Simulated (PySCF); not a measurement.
Screening by computed properties: pick the candidate that meets the target.

Species are written as SMILES; each is one conformer at its optimised geometry, gas phase, non-relativistic unless stated; the electronic structure was computed with PySCF and density fitting.

The conformers computed, where there is a choice (atom-mapped SMILES and torsion angles):
- `[CH3:1][CH:2]=[C:3]=[CH:4][C:5]([CH3:6])=[O:7]`: C3–C4–C5–C6 2°
- `[OH:1][CH2:2][CH:3]1[CH:4]=[CH:5][CH:6]=[CH:7]1`: O1–C2–C3–C4 55°, H–O1–C2–C3 50°
- `[CH3:1]/[CH:2]=[C:3]1[CH:4]=[C:5]/1[O:6][CH3:7]`: C4–C5–O6–C7 0°
- `[CH:1]#[C:2][CH2:3][C@@H:4]1[CH2:5][CH2:6][O:7]1`: C2–C3–C4–C5 -70°
- `[CH2:1]=[CH:2][n:3]1[cH:4][n:5][n:6][c:7]1[F:8]`: C1–C2–N3–C4 0°

The conformers of `C[P@H+]1CCC(F)=C1F` and `C[C+]1CCC[C@@H]1F` aren't listed.

(1) Wanted: lowest triplet excitation (Tamm–Dancoff) below 3.4 eV (TDA B3LYP/def2-SVPD) and smallest rotational constant above 1.27 GHz (GFN2-xTB), at GFN2-xTB geometries. Which candidate meets both?
A. `C=CN1C=NN=C1F`
B. `CC=C=CC(C)=O`
C. `C#CC[C@@H]1CCO1`
D. `C/C=C1C=C/1OC`
E. `OCC1C=CC=C1`

(2) Wanted: HOMO energy below -10 eV (B3LYP/def2-SVPD) and static isotropic polarisability below 70 au (B3LYP/def2-SVPD), at GFN2-xTB geometries. Which candidate meets both?
A. `OCC1C=CC=C1`
B. `CC=C=CC(C)=O`
C. `Fc1n(C=C)cnn1`
D. `C[P@H+]1CCC(F)=C1F`
E. `C/C=C1C=C/1OC`
F. `C[C+]1CCC[C@@H]1F`

## Answers

(1) E. Computed values:
| species | lowest triplet excitation (Tamm–Dancoff) | smallest rotational constant |
| --- | --- | --- |
| OCC1C=CC=C1 | 3.03 eV | 2.098 GHz |
| CC=C=CC(C)=O | 3.31 eV | 1.166 GHz |
| C/C=C1C=C/1OC | 3.49 eV | 1.220 GHz |
| C=CN1C=NN=C1F | 3.96 eV | 1.313 GHz |
| C#CC[C@@H]1CCO1 | 5.53 eV | 1.400 GHz |

(2) F. Computed values:
| species | HOMO energy | static isotropic polarisability |
| --- | --- | --- |
| C[C+]1CCC[C@@H]1F | -14.13 eV | 65.6 au |
| C[P@H+]1CCC(F)=C1F | -12.16 eV | 75.7 au |
| Fc1n(C=C)cnn1 | -7.50 eV | 67.6 au |
| CC=C=CC(C)=O | -6.91 eV | 81.3 au |
| OCC1C=CC=C1 | -6.35 eV | 71.7 au |
| C/C=C1C=C/1OC | -5.22 eV | 79.1 au |

Timing: 7 timed runs behind this (TDDFT B3LYP/def2-SVPD; inputs of 12 to 17 atoms) needed 29 to 82 s of wall time each (median 41 s), on one thread of Arm Neoverse N1 or Intel Xeon 6975P-C (where recorded). Some hosts were shared with other jobs, which can slow a run.
